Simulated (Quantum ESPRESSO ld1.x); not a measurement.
Input (ld1.x (Quantum ESPRESSO 7.5)):

```
 &input
    zed=95.0,
    iswitch=1,
    rel=2,
    dft='PZ',
    config='[Rn] 5f7.5 6d0.5',
    rel_dist='energy',
    verbosity='high',
    lsmall=.true.,
    prefix='ld1',
    max_out_wfc=37,
    file_charge='ld1.rho',
 /
```

Command: `OMP_NUM_THREADS=1 ld1.x < ld1.in > ld1.out`

It prints (banner and zero overlaps left out):

```
     Program LD1 v.7.5 starts

     --------------------------- All-electron run ----------------------------

     dirac relativistic calculation

     atomic number is 95.00
     dft =PZ   lsd =0 sic =0 latt =0  beta=0.20 tr2=1.0E-14
     Exchange-correlation= PZ
                           (   1   1   0   0   0   0   0)
     mesh =2145 r(mesh) =  99.29777 a.u. xmin = -8.00 dx = 0.00800
     1 Ry =  13.60569312 eV, c = 137.03599908

     n l j   nl                  e(Ry)          e(Ha)          e(eV)
     Spin orbit split results
     1 0 0.5 1S 1( 2.00)   -9205.550326264   -4602.775163132-125247.8927674
     2 0 0.5 2S 1( 2.00)   -1740.524398529    -870.262199264 -23681.0408395
     2 1 0.5 2P 1( 2.00)   -1679.893988054    -839.946994027 -22856.1220806
     2 1 1.5 2P 1( 4.00)   -1349.560468045    -674.780234023 -18361.7055791
     3 0 0.5 3S 1( 2.00)    -443.886773090    -221.943386545  -6039.3872160
     3 1 0.5 3P 1( 2.00)    -416.370090898    -208.185045449  -5665.0036824
     3 1 1.5 3P 1( 4.00)    -339.613471580    -169.806735790  -4620.6766747
     4 0 0.5 4S 1( 2.00)    -115.209110184     -57.604555092  -1567.4997981
     4 1 0.5 4P 1( 2.00)    -102.715864855     -51.357932427  -1397.5205361
     4 1 1.5 4P 1( 4.00)     -82.360312133     -41.180156066  -1120.5691324
     3 2 1.5 3D 1( 4.00)    -296.653906205    -148.326953102  -4036.1820116
     3 2 2.5 3D 1( 6.00)    -281.371070180    -140.685535090  -3828.2484346
     5 0 0.5 5S 1( 2.00)     -26.034081703     -13.017040852   -354.2117264
     5 1 0.5 5P 1( 2.00)     -21.060660795     -10.530330398   -286.5448877
     5 1 1.5 5P 1( 4.00)     -16.026418128      -8.013209064   -218.0505269
     4 2 1.5 4D 1( 4.00)     -62.657072949     -31.328536474   -852.4929065
     4 2 2.5 4D 1( 6.00)     -58.956844029     -29.478422014   -802.1487274
     6 0 0.5 6S 1( 2.00)      -3.995219442      -1.997609721    -54.3577297
     5 2 1.5 5D 1( 4.00)      -8.785962942      -4.392981471   -119.5391156
     5 2 2.5 5D 1( 6.00)      -8.039636158      -4.019818079   -109.3848224
     4 3 2.5 4F 1( 6.00)     -32.993660120     -16.496830060   -448.9016146
     4 3 3.5 4F 1( 8.00)     -32.002657684     -16.001328842   -435.4183396
     6 1 0.5 6P 1( 2.00)      -2.571966479      -1.285983239    -34.9933866
     6 1 1.5 6P 1( 4.00)      -1.810539606      -0.905269803    -24.6336463
     5 3 2.5 5F 1( 6.00)      -0.490477717      -0.245238858     -6.6732893
     5 3 3.5 5F 1( 1.50)      -0.410028854      -0.205014427     -5.5787268
     6 2 1.5 6D 1( 0.50)      -0.443054742      -0.221527371     -6.0280669
     6 2 2.5 6D 1( 0.00)      -0.408616325      -0.204308163     -5.5595083
     Averaged results
     1 0     1S 1( 2.00)   -9205.550326264   -4602.775163132-125247.8927674
     2 0     2S 1( 2.00)   -1740.524398529    -870.262199264 -23681.0408395
     2 1     2P 1( 6.00)   -1459.671641381    -729.835820691 -19859.8444130
     3 0     3S 1( 2.00)    -443.886773090    -221.943386545  -6039.3872160
     3 1     3P 1( 6.00)    -365.199011353    -182.599505676  -4968.7856773
     4 0     4S 1( 2.00)    -115.209110184     -57.604555092  -1567.4997981
     4 1     4P 1( 6.00)     -89.145496373     -44.572748187  -1212.8862670
     3 2     3D 1(10.00)    -287.484204590    -143.742102295  -3911.4218654
     5 0     5S 1( 2.00)     -26.034081703     -13.017040852   -354.2117264
     5 1     5P 1( 6.00)     -17.704499017      -8.852249509   -240.8819805
     4 2     4D 1(10.00)     -60.436935597     -30.218467798   -822.2863990
     6 0     6S 1( 2.00)      -3.995219442      -1.997609721    -54.3577297
     5 2     5D 1(10.00)      -8.338166872      -4.169083436   -113.4465397
     4 3     4F 1(14.00)     -32.427373014     -16.213686507   -441.1968860
     6 1     6P 1( 6.00)      -2.064348563      -1.032174282    -28.0868931
     5 3     5F 1( 7.50)      -0.444506938      -0.222253469     -6.0478250
     6 2     6D 1( 0.50)      -0.422391692      -0.211195846     -5.7469317

     final scf error:  6.8E-15 reached in  25 iterations

     Etot =  -61011.235689 Ry,  -30505.617845 Ha, -830100.149844 eV

     Ekin =   76292.136190 Ry,   38146.068095 Ha, 1038007.392698 eV
     Encl = -158958.278186 Ry,  -79479.139093 Ha,-2162737.552362 eV
     Eh   =   22641.678145 Ry,   11320.839072 Ha,  308055.724626 eV
     Exc  =    -986.771838 Ry,    -493.385919 Ha,  -13425.714806 eV
```

Run on one thread of a shared host, so times are rough (Intel(R) Xeon(R) Processor @ 2.60GHz): 0.87 s of CPU time, 0.9 s wall, 25 iterations on 2145 mesh points.
